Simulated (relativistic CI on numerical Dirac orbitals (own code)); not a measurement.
## Hs61+: sensitivity of the levels to the model

Base calculation: Dirac-Coulomb-Breit CI, orbitals from a KLI potential per configuration, QED by a radiative potential, unscaled Slater integrals.

Configurations in the expansion (outside the closed core [Ar] 3d10): 4s2 4p6 4d10 4f, 4s2 4p6 4d9 4f2, 4s2 4p5 4d10 4f2, 4s2 4p6 4d10 5s, 4s2 4p4 4d10 4f3, 4s2 4p6 4d10 5p, 4s 4p6 4d10 4f2, 4s2 4p6 4d9 4f 5s, 4s2 4p6 4d8 4f2 5s, 4s2 4p6 4d10 5d, 4s2 4p6 4d9 5s2, 4s2 4p6 4d9 4f 5p, 4s2 4p6 4d10 5f, 4p6 4d10 4f3, 4s2 4p6 4d9 5s 5p, 4s2 4p6 4d10 5g. Levels of other configurations are missing.

The lowest level and the first level of each name with at least 55 % of one term (blank where a level has no safe partner in the second run):

```tsv
Level	Base (eV)	Shift (eV)
4s2 4p6 4d10 4f 2F°_5/2	0.000	0.000
4s2 4p6 4d10 4f 2F°_7/2	38.310	0.000
4s2 4p6 4d9 4f2 4F_3/2	365.185	-2.097
4s2 4p6 4d9 4f2 4K_15/2	405.201	-2.097
4s2 4p6 4d9 4f2 2L_17/2	412.636	-2.097
4s2 4p6 4d9 4f2 2D_3/2	414.195	-2.097
4s2 4p6 4d9 4f2 2K_15/2	426.791	-2.097
4s2 4p6 4d9 4f2 2I_13/2	428.770	-2.097
4s2 4p6 4d9 4f2 4K_17/2	443.290	-2.097
```

At this charge energies of transitions that change n are usually good to better than 1 %, and those within a shell (Δn = 0) to a few per cent.

Task: One thing was changed in a second run, which moved the levels as shown. Which?
A. configuration mixing switched off
B. Breit term removed
C. P86 correlation estimate
D. QED terms removed
E. only the first 3 configurations

Result: C. P86 correlation estimate. A correlation estimate moves all levels of a configuration together before mixing; mixed levels move by a weighted share.

LS names give the leading component of a level, which can be under half, so a name can repeat, a term be missing and a line seem to break the LS rules.

Two timed runs behind this took 1.8 s of wall time each, on one thread (processor not recorded).
